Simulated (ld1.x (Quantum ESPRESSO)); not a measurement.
# gold (Au) PAW: all-electron and pseudo phase curves

ld1.x (Quantum ESPRESSO) 7.5 input, shortened:

```
&input
   title='Au', zed=79., rel=0, dft='PBESOL', iswitch=3,
   config='[Xe] 4f14 5d10 6s0.75 6p0.25'
 /
 &inputp
   pseudotype=3, lpaw=.true., tm=.true., lloc=-2, rcloc=1.55,
   nlcc=.true., new_core_ps=.true., rcore=0.60,
   which_augfun='BESSEL', rmatch_augfun=0.55
 /
8
5S  1  0   2.00   0.00  1.30  1.55  0.0
6S  2  0   0.75   0.00  1.30  1.55  0.0
5P  2  1   6.00   0.00  1.55  1.80  0.0
6P  3  1   0.25   0.00  1.55  1.80  0.0
5D  3  2  10.00   0.00  1.60  2.20  0.0
5D  3  2   0.00  -0.30  1.60  2.20  0.0
4F  4  3  14.00   0.00  0.50  0.60  0.0
4F  4  3   0.00  -6.20  0.50  0.60  0.0
 &test
   configts(1)='4f14 5s2 5p6 5d10 6s0.75 6p0.25'
 /
```

The phase is arctan(r·u′/u) with u = r·R(r), unwrapped; energies in Ry, scanned from -9 to 5 Ry. A pole is an energy at which the radial function vanishes at the test radius. The pseudo phase is shifted by a multiple of π to meet the all-electron one at the reference energy, and phase errors are pseudo minus all-electron; the curves can meet again beyond the range given. Levels narrower than the energy grid can be missing from the lists of poles.

For each channel, where are the poles, and over which energies does the pseudopotential scatter like the atom?

| channel | radius (bohr) | reference energy (Ry) | poles, all-electron | poles, pseudo | unbroken range about the reference energy with phases within 0.05 rad | phase error 1 Ry above the reference energy (rad) |
| --- | --- | --- | --- | --- | --- | --- |
| s | 2.40 | -0.33 | -6.21, 3.39 | -6.21, 3.28 | the whole range | -0.002 |
| p | 2.40 | -0.08 | -3.93, 4.80 | -3.93, 4.60 | the whole range | -0.003 |
| d | 2.40 | -0.63 | -0.14 | -0.14 | the whole range | -0.000 |
| f | 2.40 | -6.98 | 4.17 | 4.29 | the whole range | -0.000 |

Phases in the d channel:

```tsv
E (Ry)	all-electron	pseudo
-9.00	1.431	1.431
-8.52	1.427	1.427
-8.04	1.423	1.423
-7.56	1.418	1.418
-7.08	1.413	1.413
-6.60	1.407	1.407
-6.12	1.400	1.400
-5.64	1.393	1.393
-5.16	1.384	1.384
-4.68	1.374	1.374
-4.20	1.362	1.362
-3.72	1.347	1.347
-3.24	1.327	1.327
-2.76	1.300	1.300
-2.28	1.260	1.260
-1.80	1.188	1.188
-1.32	1.002	1.002
-0.84	-0.217	-0.218
-0.36	-1.451	-1.451
0.12	-1.651	-1.651
0.60	-1.745	-1.745
1.08	-1.821	-1.821
1.56	-1.906	-1.906
2.04	-2.030	-2.029
2.52	-2.250	-2.248
3.00	-2.729	-2.720
3.48	-3.547	-3.532
3.96	-4.097	-4.086
4.44	-4.343	-4.336
4.92	-4.470	-4.465
```

Run time: the calculation behind this took 1.9 s on one thread (processor not recorded).
